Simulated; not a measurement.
A set of 12 reactions (carbene extrusion), with CCSD(T)/CBS values in kJ/mol:

```tsv
reaction	ΔE
`F[C@@H]([SiH3])[C@@H](F)Cl` → `FC([SiH3])Cl` + `[CH]F`	374.4
`CN[SiH](N)F` → `[CH2]` (triplet) + `N[SiH](N)F`	394.3
`CC(C)CC(C)(C)C` → `CC(C)CC(C)C` + `[CH2]` (triplet)	432.8
`C[O][Al]([NH2])[NH2]` → `[CH2]` (triplet) + `[NH2][Al]([NH2])[OH]`	371.9
`C#CC#CC` → `C#CC#C` + `[CH2]` (triplet)	460.5
`FC[B](Cl)[GaH2]` → `Cl[BH][GaH2]` + `[CH]F`	410.4
`COCF` → `[CH2]` (triplet) + `OCF`	392.9
`BB(C)[SiH2]F` → `BB[SiH2]F` + `[CH2]` (triplet)	475.5
`C[SiH](O)[O][GeH2][OH]` → `[CH2]` (triplet) + `O[SiH2][O][GeH2][OH]`	493.5
`C[SiH](Cl)CF` → `C[SiH2]Cl` + `[CH]F`	385.4
`C=N/C=C/CF` → `C=CN=C` + `[CH]F`	375.9
`C=C=CCF` → `C=C=C` + `[CH]F`	374.4
```

Gas-phase electronic energies from the program, PBE0-D4/def2-TZVP geometries. CCSD(T)/CBS is the MP2 limit (def2-TZVPP, def2-QZVPP) plus CCSD(T) − MP2 in def2-TZVPP, frozen cores. This one scheme is used for every species. DFT in def2-TZVPP. B3LYP here is the variant with VWN-RPA as its local correlation; programs differ in this. Triplets are unrestricted, without spin–orbit coupling. For Ga, Ge outer-core shells are correlated without core-valence functions, which leaves a few kJ/mol of doubt a bond. Scalar relativity is left out up to krypton. Each species was taken in one conformer, which may not be the lowest.

Give the mean, mean absolute and largest difference (level minus CCSD(T)/CBS, kJ/mol) for: PBE-D4, ωB97M-V, B2PLYP, PBE0, B3LYP, HF/def2-TZVPP, MP2/def2-TZVPP, SCS-MP2/def2-TZVPP, CCSD(T)/def2-TZVPP, HF/def2-QZVPP, MP2/def2-QZVPP, SCS-MP2/def2-QZVPP, MP2/CBS(def2), CCSD/CBS(def2). (An estimate is asked.)

Computed: 
```tsv
level	mean	mean absolute	largest
PBE-D4	12.8	12.8	19.6
ωB97M-V	2.4	3.1	6.8
B2PLYP	-5.6	5.7	-17.3
PBE0	4.6	12.1	22.5
B3LYP	-13.4	13.4	-31.3
HF/def2-TZVPP	-105.4	105.4	-163.7
MP2/def2-TZVPP	10.3	10.6	22.9
SCS-MP2/def2-TZVPP	2.6	3.1	5.1
CCSD(T)/def2-TZVPP	-8.5	8.5	-11.8
HF/def2-QZVPP	-105.8	105.8	-163.7
MP2/def2-QZVPP	15.0	15.0	26.2
SCS-MP2/def2-QZVPP	8.0	8.0	11.7
MP2/CBS(def2)	18.8	18.8	28.8
CCSD/CBS(def2)	-7.9	7.9	-13.8
```

The largest T1 diagnostic in the set is 0.018, for `[CH]F` (customary mark 0.02).

CCSD(T)/CBS is a level of theory with its own doubt, and the functionals carry their triple-zeta basis error, so these figures describe this set and don't rank the functionals.

Wall-clock times of runs on species here (3 to 26 atoms): PBE-D4/def2-TZVPP single point (26 runs), 0.5 to 8 s each on 2 to 6 threads, plus one NVIDIA H100 GPU for 3 of the runs; wB97M-V/def2-TZVPP single point (26 runs), 1.6 to 19 s each on 2 to 6 threads, plus one NVIDIA H100 GPU for 3 of the runs; PBE0-D4/def2-TZVP relaxation (26 runs), 2.4 to 96 s each on 2 to 6 threads, plus one NVIDIA H100 GPU for 4 of the runs; PBE0-D4/def2-TZVP vibrational analysis (18 runs), 1.9 s to 5.1 min each on 2 to 4 threads. They ran on various AMD EPYC, Arm Neoverse and Intel Xeon processors (where recorded). Some hosts and some GPUs were shared, so the times are rough. The program was a development build.
